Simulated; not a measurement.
Es LXXXIX, configuration [Ne] 3s1 (the NIST ground configuration).

Calculated with a radial shooting solver on a logarithmic mesh with Libxc functionals: Dirac Kohn-Sham, PBE, spin-unpolarised, spherical densities, point nucleus.

Energy parts (eV):
| part | energy |
|---|---|
| total | -604471.62 |
| kinetic | 838764.79 |
| electron-nucleus | -1473131.56 |
| Hartree | 35810.90 |
| exchange-correlation | -5915.76 |

Orbitals (lengths in bohr, moments of r in powers of bohr; <r^-3> diverges for s and p1/2; r(max) is where P^2 peaks):
| orbital | occ. | eigenvalue (eV) | r(max) | <r^4> | <r^-3> | small-component weight |
|---|---|---|---|---|---|---|
| 1s1/2 | 2 | -148577.8 | 0.007029 | 1.296e-07 | - | 1.52e-01 |
| 2s1/2 | 2 | -35757.31 | 0.04286 | 0.00001598 | - | 3.72e-02 |
| 2p1/2 | 2 | -34994.72 | 0.02985 | 8.852e-06 | - | 3.72e-02 |
| 2p3/2 | 4 | -29268.60 | 0.03957 | 0.00001868 | 47960 | 3.07e-02 |
| 3s1/2 | 1 | -14630.16 | 0.1167 | 0.0004380 | - | 1.49e-02 |

The highest occupied level is 3s1/2 at -14630.2 eV. The density falls to 0.001 e/bohr^3 at r = 0.36 bohr. For comparison, the ionisation energy in NIST's Atomic Spectra Database is 14700 eV (theoretical). In exact Kohn-Sham theory the highest level is minus the ionisation energy, but local and semilocal functionals leave it too shallow, through self-interaction and a potential that decays too fast; potentials with the right tail come closer. Summed over all electrons, <r^2> = 0.03996 bohr^2, which gives a Langevin (diamagnetic) susceptibility term of -0.0316 x 10^-6 cm^3/mol.

Beside tabulated values, note that spin-unpolarised runs miss the spin-polarisation part of the exchange energy of open shells.

Cost: the run behind this took 0.06 s of wall time on one thread (processor not recorded).
